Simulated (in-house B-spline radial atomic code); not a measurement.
## Po: [Xe] 4f14 5d10 6s1 6p4 8f1 (an excited or competing configuration)

Method: Dirac-Hartree-Fock, average of configuration, Fermi nucleus of rms radius 5.5628 fm. Calculated with a radial B-spline atomic code at the basis-set limit.

Screening seen three ways: the hydrogenic charge with the same mean radius, Z_r = [3n² - l(l+1)]/(2<r>), the one with the same energy, Z_e = n√(-2ε), and Slater's rules. Values are occupation-weighted means over j. An effective charge above Z reflects the relativistic contraction of the inner shells.

```tsv
shell	electrons	ε (eV)	<r> (bohr)	Z_r	Z_e	Slater
1s	2	-93747	0.01554	96.53	83.01	83.70
2s	2	-17082	0.06465	92.81	70.87	79.85
2p	6	-14750	0.05907	84.64	65.85	79.85
3s	2	-4227.3	0.1679	80.42	52.88	72.75
3p	6	-3543.2	0.1697	73.66	48.41	72.75
3d	10	-2783.9	0.1552	67.64	42.91	62.85
4s	2	-1031.4	0.3698	64.91	34.83	56.25
4p	6	-800.83	0.3927	58.57	30.69	56.25
4d	10	-515.69	0.4133	50.81	24.63	44.85
4f	14	-210.74	0.428	42.05	15.74	33.45
5s	2	-206.95	0.8189	45.79	19.50	26.35
5p	6	-138.13	0.922	39.59	15.93	26.35
5d	10	-52.431	1.163	29.67	9.82	12.85
6s	1	-31.526	2.046	26.40	9.13	7.30
6p	4	-16.427	2.615	20.27	6.59	7.30
8f	1	-0.27831	67.29	1.34	1.14	1.00
```

The least bound orbital is 8f5/2 at -0.2783 eV, and it is also the most diffuse (<r> = 67.3 bohr).

Spin-orbit splittings of the orbital energies (j = l + 1/2 above j = l - 1/2 when positive): 2p 2460 eV, 3p 559.4 eV, 3d 117.1 eV, 4p 140.6 eV, 4d 26.52 eV, 4f 6.165 eV, 5p 27.93 eV, 5d 3.717 eV, 6p 3.091 eV, 8f -6.458e-05 eV.

For the 1s electron the small component carries 10.3 % of the norm, the zero-frequency Breit interaction raises the level by 372.9 eV, self-energy by 244.5 eV, and vacuum polarisation lowers it by 53.78 eV.

The density falls to 0.001 bohr⁻³ at 4.482 bohr; Σ<r²> = 5181.2 bohr² gives, by the non-relativistic formula and without the paramagnetism of open shells, a Langevin diamagnetic susceptibility of -4103×10⁻⁶ cm³/mol.

The calculation behind this took 13 s of wall time on one thread (processor not recorded).
